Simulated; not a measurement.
Valence configurations of Mt (all share [Rn]). Calculated with a radial shooting solver on a logarithmic mesh with Libxc functionals: scalar-relativistic Kohn-Sham, SCAN, spin-polarised, spherical densities, finite nucleus; open shells are filled with parallel spins first (spin-orbit coupling, left out, can overturn this in heavy ions); meta-GGA in the generalised Kohn-Sham scheme; Fermi nuclear charge, rms radius 6.02 fm (estimated from 0.836 A^(1/3) + 0.57 fm). Energies are relative to 5f14 6d7 7s2; eigenvalues in eV for spin up.

valence               E (eV)  moment (Bohr magnetons)    e(5f)    e(6d)   e(7p)    e(7s)
5f14 6d7 7s2           0.000                        3  -50.331   -6.616       -   -8.674
5f14 6d7.5 7s1.5       1.325                        3  -49.558   -6.141       -   -8.470
5f14 6d8 7s1           2.563                        3  -48.811   -5.696       -   -8.279
5f14 6d6 7s2 7p1       4.707                        5  -54.225   -9.830  -2.722  -11.020
5f14 6d7 7s1 7p1       6.229                        5  -52.433   -8.711  -2.630  -10.507
5f14 6d7.5 7s1 7p0.5   4.316                        4  -50.633   -7.228  -1.942   -9.456
5f13 6d8 7s1 7p1      53.826                        5  -58.892   -9.536  -2.606  -10.662
5f14 6d6 7s1 7p2      10.707                        7  -56.115  -11.701  -3.638  -12.502
5f13 6d7 7s2 7p1      52.789                        5  -60.766  -10.743  -2.689  -11.183

A standard periodic table (an extrapolation for this element) lists [Rn] 5f14 6d7 7s2 as the ground configuration; this level of theory agrees among the configurations tried. The energies are those of spherical high-spin densities, not of single terms. No valid solution was reached for [Rn] 5f14 6d5 7s2 7p2.

Timing: 10 timed runs behind this (1 unconverged or failed) lasted 0.31 to 2.5 s of wall time each (median 0.34 s), on one thread (processor not recorded).
